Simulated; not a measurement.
Species: Bi2+. Configuration: [Hg] 7s1 (not the ground configuration). Calculated with a radial shooting solver on a logarithmic mesh with Libxc functionals: scalar-relativistic Kohn-Sham, BP86, spin-polarised, spherical densities, point nucleus; open shells are filled with parallel spins first (spin-orbit coupling, left out, can overturn this in heavy ions).

Unscreened Slater integrals over Kohn-Sham orbitals (eV). They are taken over the spin-up orbitals.

\begin{tabular}{lr}
integral & value \\ \hline
F0(7s,7s) & 5.3605 \\
F0(7s,6s) & 6.5805 \\
G0(7s,6s) & 0.36862 \\
F0(7s,5d) & 6.9255 \\
G2(7s,5d) & 0.36639 \\
F0(7s,5p) & 7.0344 \\
G1(7s,5p) & 0.19668 \\
F0(6s,6s) & 12.068 \\
F0(6s,5d) & 14.201 \\
G2(6s,5d) & 2.9937 \\
F0(6s,5p) & 14.796 \\
G1(6s,5p) & 1.1970 \\
F0(5d,5d) & 20.107 \\
F2(5d,5d) & 10.552 \\
F4(5d,5d) & 7.0653 \\
F0(5d,5p) & 22.381 \\
F2(5d,5p) & 11.365 \\
G1(5d,5p) & 13.892 \\
G3(5d,5p) & 8.6616 \\
F0(5p,5p) & 25.811 \\
F2(5p,5p) & 13.930 \\
\end{tabular}

The run behind this took 0.36 s of wall time on one thread (processor not recorded).
